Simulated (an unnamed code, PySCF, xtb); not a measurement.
Donor–acceptor adduct: BGeH5 (SMILES [BH2][GeH3]) (first 7 atoms) with H2O (SMILES O); geometry from B3LYP-D3(BJ)/def2-TZVP, rigid monomers moved along the line of their centres of mass till B1···O8 is 1.92 Å.
(charge 0, multiplicity 1):
```xyz
10

B      1.2228     0.2876     0.8022
Ge    -0.6192    -0.0185    -0.1290
H      2.0332    -0.5662     0.5876
H      1.6274     1.4131     0.7644
H     -0.5644     0.0266    -1.6702
H     -1.2459    -1.3967     0.2370
H     -1.7065     1.0102     0.2943
O      1.0552     0.0845     2.7067
H      0.6842    -0.7918     2.8820
H      0.4196     0.7395     3.0275
```

| level | interaction energy (kJ/mol) | minus MP2/CBS(aug-cc-pVDZ, aug-cc-pVTZ) + ΔCCSD(T)/aug-cc-pVDZ | cost |
|---|---|---|---|
| GFN1-xTB | -96.7 | -6.0 | - |
| HF/3-21G (no counterpoise) | -135.0 | -44.3 | - |
| HF/aug-cc-pVDZ | -59.3 | 31.4 | - |
| BP86/6-31G* (no counterpoise) | -119.9 | -29.3 | - |
| r2SCAN-D4/def2-TZVPPD | -103.2 | -12.5 | ×2 |
| B3LYP/3-21G (no counterpoise) | -178.6 | -88.0 | - |
| B3LYP/6-31G* | -92.0 | -1.3 | - |
| B3LYP/6-31G* (no counterpoise) | -110.6 | -20.0 | - |
| PBE0-D3(BJ)/def2-TZVPPD | -101.5 | -10.9 | ×1 |
| PBE0-D4/def2-TZVPPD | -101.1 | -10.4 | ×1 |
| MP2/CBS(aug-cc-pVDZ, aug-cc-pVTZ) | -94.5 | -3.8 | - |
| SCS-MP2/aug-cc-pVTZ | -84.4 | 6.3 | - |
| CCSD(T)/aug-cc-pVDZ | -81.9 | 8.8 | ×5 |
| MP2/CBS(aug-cc-pVDZ, aug-cc-pVTZ) + ΔCCSD(T)/aug-cc-pVDZ | -90.7 | 0.0 | ×6 |

 The comparison column counts from a level with limits of its own.

The rows run from -178.6 (B3LYP/3-21G (no counterpoise)) to -59.3 kJ/mol (HF/aug-cc-pVDZ).

Counterpoise-corrected where a basis set is named; no monomer relaxation. Rows marked so take none.

Cores are frozen in the correlated methods. Filled d and f shells under p-block atoms count as core. CBS: X⁻³ extrapolation of the correlation energy, Hartree–Fock from the larger set. Rows in 3-21G, 6-31G* carry no dispersion term and start afresh at each structure (6-31G* with six Cartesian d functions); the Pople sets are all-electron and without relativity.

The values were computed with the unnamed code (Gaussian basis) for Hartree–Fock, density functionals and correlated methods; PySCF for 3-21G rows, 6-31G* rows, the dispersion terms; xtb for the GFN methods.

Costs are rough ratios of core time to PBE/def2-TZVPPD (about 15 s over the structures, on one shared machine); a dash marks a level with no comparable run of its own.

The unnamed code is a first-principles code.
